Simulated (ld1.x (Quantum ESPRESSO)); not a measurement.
## Pseudopotential generation for aluminium (Al): TM, PBE, scalar-relativistic.

The input file (ld1.x (Quantum ESPRESSO) 7.5):

```
&input
   title='Al', zed=13., rel=1, dft='PBE', iswitch=3,
   config='[Ne] 3s2 3p1',
   nld=2, rlderiv=0.70, eminld=-10.0, emaxld=5.0, deld=0.04
 /
 &inputp
   pseudotype=2, tm=.true., lloc=0,
   nlcc=.false.,
   file_pseudopw='Al.UPF', file_wfcaegen='ae.wfc', file_wfcncgen='nc.wfc', file_beta='beta', file_chi='chi'
 /
2
2P  2  1   6.00   0.00  0.55  0.55  0.0
2S  1  0   2.00   0.00  0.65  0.65  0.0
 &test
   configts(1)='2s2 2p6 3s2 3p1'
 /
```

Command:

```bash
ld1.x < Al.in > Al.out
```

Output (shortened: banner, matrices, multipoles, cross overlaps and the repeated all-electron block are left out):

```
Program LD1 v.7.5
     --------------------------- All-electron run ----------------------------

     Al
     scalar relativistic calculation

     atomic number is 13.00
     dft =PBE   lsd =0 sic =0 latt =0  beta=0.20 tr2=1.0E-14
     Exchange-correlation= PBE
                           (   1   4   3   4   0   0   0)
     mesh =1135 r(mesh) = 100.48924 a.u. xmin = -7.00 dx = 0.01250
     1 Ry =  13.60569312 eV, c = 137.03599908

     n l     nl                  e(Ry)          e(Ha)          e(eV)
     1 0     1S 1( 2.00)      -111.0670       -55.5335     -1511.1441
     2 0     2S 1( 2.00)        -7.9500        -3.9750      -108.1651
     2 1     2P 1( 6.00)        -5.1187        -2.5593       -69.6432
     3 0     3S 1( 2.00)        -0.5698        -0.2849        -7.7529
     3 1     3P 1( 1.00)        -0.1993        -0.0997        -2.7121

     final scf error:  7.9E-15 reached in  23 iterations

     Etot =    -485.370441 Ry,    -242.685221 Ha,   -6603.801277 eV

     Ekin =     486.252059 Ry,     243.126029 Ha,    6615.796290 eV
     Encl =   -1160.737048 Ry,    -580.368524 Ha,  -15792.632076 eV
     Eh   =     225.977757 Ry,     112.988878 Ha,    3074.584008 eV
     Exc  =     -36.863208 Ry,     -18.431604 Ha,    -501.549499 eV

     normalization and overlap integrals

     s(1S/1S) =  1.000000  <r> =   0.1202  <r2> =    0.0195  r(max) =   0.0779
     s(2S/2S) =  1.000000  <r> =   0.6261  <r2> =    0.4701  r(max) =   0.4954
     s(2P/2P) =  1.000000  <r> =   0.6034  <r2> =    0.4632  r(max) =   0.4264
     s(3S/3S) =  1.000000  <r> =   2.5429  <r2> =    7.5539  r(max) =   2.0856
     s(3P/3P) =  1.000000  <r> =   3.4481  <r2> =   14.3562  r(max) =   2.6447

     ------------------------ End of All-electron run ------------------------

     --------------------- Generating NC pseudopotential ---------------------

      Generating local pot.: lloc=0, matching radius rcloc =   0.6500

      Wfc   2P  rcut= 0.554  Using Troullier-Martins method

     ------------------- End of pseudopotential generation -------------------

     Computing logarithmic derivative in   0.69860
     Computing logarithmic derivative in   0.69860
     Computing the partial wave expansion
       no projector for channel:   0
     R is outside the sphere for l=    1 j= 0.00

     ---------------------- Testing the pseudopotential ----------------------

     Al
     scalar relativistic calculation

     atomic number is 13.00   valence charge is 11.00
     dft =PBE   lsd =0 sic =0 latt =0  beta=0.20 tr2=1.0E-14
     mesh =1135 r(mesh) = 100.48924 xmin = -7.00 dx = 0.01250

     n l     nl             e AE (Ry)        e PS (Ry)    De AE-PS (Ry)
     1 0     2S   1( 2.00)       -7.94999       -7.95022        0.00023
     2 1     2P   1( 6.00)       -5.11868       -5.11890        0.00022
     2 0     3S   1( 2.00)       -0.56982       -0.57328        0.00346
     3 1     3P   1( 1.00)       -0.19934       -0.19952        0.00018

     eps = 8.1E-15  iter = 31

     Etot =    -485.370441 Ry,    -242.685221 Ha,   -6603.801277 eV
     Etotps =  -162.394161 Ry,     -81.197080 Ha,   -2209.485119 eV

     Ekin =     127.103568 Ry,      63.551784 Ha,    1729.332141 eV
     Encl =    -322.974678 Ry,    -161.487339 Ha,   -4394.294350 eV
     Ehrt =     120.308877 Ry,      60.154439 Ha,    1636.885660 eV
     Ecxc =     -19.712887 Ry,      -9.856443 Ha,    -268.207487 eV
     Epseu=     -67.119042 Ry,     -33.559521 Ha,    -913.201083 eV

     ---------------------- End of pseudopotential test ----------------------
```

Generation and configuration tests took about 1.4 s on one core of a shared server CPU.
